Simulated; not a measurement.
Two isomers of C2H5NOSi: A = `O[SiH2]C1=NC1`, B = `C1=NCO[SiH2]1`.

Isolated molecules relaxed with PBE0-D4/def2-TZVP; ΔE leaves out vibrations. CBS: MP2 limit from def2 TZ/QZ plus the TZ coupled-cluster correction, frozen cores. Functionals use def2-TZVPP. B3LYP here is the variant with VWN-RPA as its local correlation; programs differ in this. Each species was taken in one conformer, which may not be the lowest.

**Question.** Which isomer does CCSD(T)/CBS put lower? Give the gap. (Estimate.)

**Answer.** The program gave: B, by 87.2 kJ/mol.

**Question.** Give E(B) − E(A) in kJ/mol with PBE-D4, CCSD/def2-TZVPP, r2SCAN-D4, B2PLYP, HF/def2-TZVPP, B3LYP-D4, B3LYP. (An estimate is asked.)

**Answer.** Computed: PBE-D4 -90.4, CCSD/def2-TZVPP -88.5, r2SCAN-D4 -91.9, B2PLYP -86.5, HF/def2-TZVPP -96.5, B3LYP-D4 -92.8, B3LYP -88.2. None reverses the order clearly.

Largest T1 diagnostic: 0.014.

From PBE to PBE0 (25 % exact exchange), in def2-TZVPP and without D4, E(B) − E(A) moves by −5.2 kJ/mol. In def2-TZVPP, CCSD(T) changes the Hartree–Fock value by +8.6 kJ/mol (the triples alone add +0.6 kJ/mol) and MP2 changes it by +18.9 kJ/mol.

Wall times of runs on species here (10 atoms): PBE-D4/def2-TZVPP single point (2 runs), 1.8 to 2.1 s each; CCSD(T)/def2-TZVPP single point (2 runs), 73 s to 1.7 min each. They ran on 4 threads of Arm Neoverse V1 or Arm Neoverse V2. The hosts were shared with other jobs. The program was a development build.
